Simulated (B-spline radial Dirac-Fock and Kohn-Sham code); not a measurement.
## Two-hole binding energies of Cf³⁹⁺

System: californium as Cf³⁹⁺ in the configuration [Kr] 4d10 4f13.

Model: relaxed Dirac-Fock hole states (ΔSCF) with Breit and QED corrections and a finite nucleus. Program: a radial B-spline solver. U is the two-hole binding energy less the two single-hole energies, the effective repulsion of the holes after relaxation. Each two-hole energy is an average over J within one jj subconfiguration.

```
          holes  E(a) (eV)  E(b) (eV)  E(ab) (eV)  U (eV)
           1s⁻²   136369.3   136369.3    275076.3  2337.7
   1s⁻¹ 2p1/2⁻¹   136369.3    26520.1    163650.1   760.6
   1s⁻¹ 3d3/2⁻¹   136369.3     5858.0    142424.9   197.6
           2s⁻²    27426.5    27426.5     55254.6   401.7
2p1/2⁻¹ 2p3/2⁻¹    26520.1    21312.1     48244.6   412.4
2p1/2⁻¹ 3p3/2⁻¹    26520.1     6489.2     33189.7   180.4
2p1/2⁻¹ 3d3/2⁻¹    26520.1     5858.0     32569.4   191.3
2p1/2⁻¹ 3d5/2⁻¹    26520.1     5619.0     32325.0   185.9
2p3/2⁻¹ 3d3/2⁻¹    21312.1     5858.0     27362.7   192.7
2p3/2⁻¹ 3d5/2⁻¹    21312.1     5619.0     27110.2   179.1
        3p3/2⁻²     6489.2     6489.2     13107.6   129.2
        3d3/2⁻²     5858.0     5858.0           ?       ?
3d3/2⁻¹ 3d5/2⁻¹     5858.0     5619.0     11625.9   148.9
        4d5/2⁻²     2219.5     2219.5      4507.4    68.4
```

Question: Give the missing two-hole energy and U.

Answer: E(ab) = 11866.5 eV and U = 150.5 eV.

Values without a named source are computed, but for edge energies of neutral atoms, which are taken from tables.
